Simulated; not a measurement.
Computed with an electronic-structure code on PBE0-D4/def2-TZVP structures; ΔE is electronic, products minus reactants. CCSD(T)/CBS adds triple-zeta CCSD(T) − MP2 to the extrapolated MP2 energy (def2 sets, frozen cores). This one scheme is used for every species. DFT in def2-TZVPP. Each species was taken in one conformer, which may not be the lowest. Close contacts that the SMILES don't draw, and that count in the energies: H···B 1.34 Å in `BB[SiH2]O`.

Reaction (formal hydrolysis of the Si–F bond): `BB[SiH2]F` + H₂O → `BB[SiH2]O` + H–F

(1) Is it downhill or uphill in electronic energy at CCSD(T)/CBS, and by how much? (Estimate.)

(2) What do these levels give: LDA (SPW92), revPBE-D4, B97M-V, B2PLYP, RPA@PBE/def2-TZVPP, SCS-MP2/def2-QZVPP? (An estimate is asked.)

Largest T1 diagnostic among the species: 0.014.

Results:

(1) Computed: Uphill: ΔE = +0.28 eV.

(2) Computed: LDA (SPW92) -0.18, revPBE-D4 0.19, B97M-V 0.39, B2PLYP 0.45, RPA@PBE/def2-TZVPP 0.38, SCS-MP2/def2-QZVPP 0.35 eV.

From BLYP to BHLYP (50 % exact exchange), in def2-TZVPP and without D4, ΔE moves by +0.15 eV. In def2-TZVPP, CCSD(T) changes the Hartree–Fock value by −0.91 eV (the triples alone add −0.15 eV) and MP2 changes it by −1.08 eV.

Wall times of runs on species here (2 to 10 atoms): CCSD(T)/def2-QZVPP single point (2 runs), 0.75 to 1.4 s each; PBE0-D4/def2-TZVP vibrational analysis (4 runs), 0.8 s to 1.9 min each. They ran on 2 threads of Arm Neoverse V1 or Arm Neoverse V2 (where recorded). Some hosts were shared, so the times are rough. The program was a development build.
